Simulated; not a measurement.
Reactions of C$_{3}$H$_{5}$ClOSi (`C[SiH](Cl)C#CO`).

Isolated molecules relaxed with PBE0-D4/def2-TZVP; ΔE leaves out vibrations. CCSD(T)/CBS is the MP2 limit (def2-TZVPP, def2-QZVPP) plus CCSD(T) − MP2 in def2-TZVPP, frozen cores. This one scheme is used for every species. Functionals use def2-TZVPP. Elements past krypton have def2 core potentials. For Ge, Sn outer-core shells are correlated without core-valence functions, which leaves a few kJ/mol of doubt a bond. Scalar relativity is left out up to krypton. Each species was taken in one conformer, which may not be the lowest.

| reaction | CCSD/CBS(def2) (kJ/mol) | MP2/CBS(def2) (kJ/mol) | r2SCAN-D4 (kJ/mol) | CCSD(T)/CBS(def2) (kJ/mol) |
| --- | --- | --- | --- | --- |
| `C[SiH](Cl)C#CO` + `C[SiH2]BO` → `C[SiH2][SiH](C)Cl` + `OBC#CO` | -33 | -33 | -42 | -34 |
| `C[SiH](Cl)C#CO` + HCl → `C[SiH](Cl)Cl` + `C#CO` | -53 | -52 | -50 | -51 |
| `C[SiH](Cl)C#CO` + `BCBO` → `BC[SiH](C)Cl` + `OBC#CO` | -12 | -12 | -17 | -13 |
| `C[SiH](Cl)C#CO` + `BN(C)C` → `B[SiH](C)Cl` + `CN(C)C#CO` | 294 | 307 | 292 | 297 |
| `C[SiH](Cl)C#CO` + `OC=S` → `C[SiH](Cl)OC=S` + `C#CO` | -48 | -44 | -38 | -46 |
| `C[SiH](Cl)C#CO` + `C=N` → `C=N[SiH](C)Cl` + `C#CO` | -4 | -3 | -1 | -3 |
| `C[SiH](Cl)C#CO` + digermane → `C[SiH](Cl)[GeH3]` + `OC#[C][GeH3]` | 47 | 50 | 52 | 47 |
| `C[SiH](Cl)C#CO` + `O[CH2][SnH3]` → `C[SiH](Cl)[SnH3]` + `OC#CCO` | 14 | 20 | 14 | 16 |
| `C[SiH](Cl)C#CO` + CH₃NH₂ → `C[SiH](N)Cl` + `CC#CO` | -73 | -72 | -70 | -70 |

Largest T1 diagnostic: 0.018, for `OC=S`.

Wall times of runs on species here (2 to 14 atoms): PBE0-D4/def2-TZVPP single point (25 runs), 0.2 to 6 s each on 2 to 4 threads, plus one NVIDIA H100 GPU for one of the runs; PBE0-D4/def2-TZVP vibrational analysis (19 runs), 1.5 s to 5 min each on 2 to 4 threads, plus one NVIDIA H100 GPU for one of the runs. They ran on various AMD EPYC, Arm Neoverse and Intel Xeon processors (where recorded). Some hosts and some GPUs were shared, so the times are rough. The program was a development build.
